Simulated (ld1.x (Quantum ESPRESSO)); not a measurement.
## Yb: PAW pseudisation with LDA (PZ), scalar-relativistic reference atom.

| Item | Value |
| --- | --- |
| Element | Yb |
| Generator | ld1.x (Quantum ESPRESSO) 7.5 |
| Type | PAW |
| Functional | LDA (PZ) |
| Relativity | scalar-relativistic |
| Frozen core | [Kr] 4d10 5s2 |
| Valence charge | 22 |
| Reference configuration | 4f14 5p6 5d0 6s2 6p0 |
| Partial waves | 6s (bound): rcut 2.95, rcutus 3.55 bohr; 6s channel at 4.5 Ry: rcut 2.95, rcutus 3.55 bohr; 5p (bound): rcut 2.30, rcutus 2.65 bohr; 6p (bound, empty): rcut 2.30, rcutus 2.65 bohr; 5d (bound, empty): rcut 2.35, rcutus 2.55 bohr; 5d channel at 0.3 Ry: rcut 2.35, rcutus 2.55 bohr; 4f (bound): rcut 0.90, rcutus 1.10 bohr; 4f channel at 4 Ry: rcut 0.90, rcutus 1.10 bohr |
| Local potential | all-electron potential smoothed inside 2.05 bohr (lloc = -1) |
| Core correction | Bessel-smoothed model core, default radius (core density twice the valence density) |
| Augmentation charge | BESSEL, radius 0.65 bohr |

(1) Does the generator finish with these settings?

Results:

(1) No. ld1.x (Quantum ESPRESSO) 7.5 stopped with "run_pseudo: Errors in PS-KS equation": the pseudo-atom solver did not find the valence states with the expected number of nodes, which is the usual sign of a ghost state. Before that it printed "Warning: n=1, l=0 expected 0 nodes, found 1".

The run behind this lasted 1.3 s of wall time on one thread (processor not recorded).
